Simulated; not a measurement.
One start relaxed at several levels (unnamed code in def2-TZVP with def2 ECPs; PBE unrestricted, r2SCAN unrestricted, B3LYP (VWN5) unrestricted, PBE0 unrestricted): SnI4, multiplicity 1.

```xyz
5

I     -1.6406    -0.6222    -2.1179
Sn     0.0162     0.0165     0.0252
I      0.6096     2.6779    -0.0645
I      2.2927    -1.4551    -0.1725
I     -1.2779    -0.6173     2.3297
```
Charge 0, spin multiplicity 1.

Bonds are judged by distance (1.2 times the sum of covalent radii, 1.32 for bridging hydrogen, 1.5 where pieces are held stiffly; atoms across a flat four-ring of two O, N, S or halogen bridges, and doubly bridged s-block atoms, are not joined).

| level | first stationary point | lowering from it (kcal/mol) | final structure | point group | I–Sn bonds (Å) | lowest mode (cm⁻¹) | rough cost (core-s, shared machine) |
|---|---|---|---|---|---|---|---|
| PBE | minimum | 0.0 | same bonds, tetrahedral | Td | 2.701 | 40 | 600 |
| r2SCAN | minimum | 0.0 | same bonds, tetrahedral | Td | 2.676 | 42 | 1000 |
| B3LYP (VWN5) | minimum | 0.0 | same bonds, tetrahedral | Td | 2.706 | 42 | 2000 |
| PBE0 | not tested (no Hessian) | 0.0 | same bonds, tetrahedral | Td | 2.668 | - | 2000 |

At the end point <S²> = 0.00. Spin–orbit coupling is left out, which matters for heavy atoms.
PBE, r2SCAN, B3LYP (VWN5): No other multiplicity that converged ends lower.
